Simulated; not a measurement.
Reactions of `O[SiH](F)[S][GeH3]`.

Program: an electronic-structure code. Geometries: PBE0-D4/def2-TZVP. ΔE: electronic, gas phase. CBS: MP2 limit from def2 TZ/QZ plus the TZ coupled-cluster correction, frozen cores. This one scheme is used for every species. Functionals use def2-TZVPP. Open shells (•) are unrestricted, without spin–orbit coupling. Elements past krypton have def2 core potentials. For Ge, Te outer-core shells are correlated without core-valence functions, which leaves a few kJ/mol of doubt a bond. Scalar relativity is left out up to krypton. One conformer a species, not always the lowest.

```tsv
reaction	r2SCAN-D4 (kcal/mol)	CCSD(T)/CBS(def2) (kcal/mol)
`O[SiH](F)[S][GeH3]` → `O[Si]F` + `[SH][GeH3]`	53.8	50.6
`O[SiH](F)[S][GeH3]` + `CO[SiH2]OC` → `CO[SiH2]O[SiH](O)F` + `C[S][GeH3]`	-25.9	-27.3
`O[SiH](F)[S][GeH3]` → `[S][GeH3]`• + `O[SiH]F`•	93.8	99.7
`O[SiH](F)[S][GeH3]` + `C[SiH2]O` → `C[SiH2][O][GeH3]` + `O[SiH](F)S`	3.5	3.2
`O[SiH](F)[S][GeH3]` + `B[SiH2]C` → `C[SiH2][SiH](O)F` + `B[S][GeH3]`	-9.6	-8.6
`O[SiH](F)[S][GeH3]` + HCl → `F[SiH](Cl)[S][GeH3]` + H₂O	2.2	1.6
`O[SiH](F)[S][GeH3]` + `CBO` → `CBO[SiH](O)F` + `[SH][GeH3]`	-8.8	-9.7
`O[SiH](F)[S][GeH3]` + `NC#CO` → `NC#C[O][GeH3]` + `O[SiH](F)S`	4.6	4.6
`O[SiH](F)[S][GeH3]` + `C[Te][GeH3]` → `C[Te][SiH](O)F` + `[GeH3][S][GeH3]`	8.0	7.8
`O[SiH](F)[S][GeH3]` + `[SiH3][SiH3]` → `O[SiH](F)[SiH2][SiH3]` + `[SH][GeH3]`	18.7	19.4
```

Largest T1 diagnostic: 0.015, for `O[Si]F`.

Wall times of runs on species here (2 to 14 atoms): PBE0-D4/def2-TZVPP single point (26 runs), 0.2 to 6 s each on 2 to 4 threads, plus one NVIDIA H100 GPU for one of the runs; PBE0-D4/def2-TZVP vibrational analysis (22 runs), 0.8 s to 4.6 min each on 2 to 4 threads. They ran on various AMD EPYC, Arm Neoverse and Intel Xeon processors (where recorded). Some hosts and some GPUs were shared, and the program was a development build.
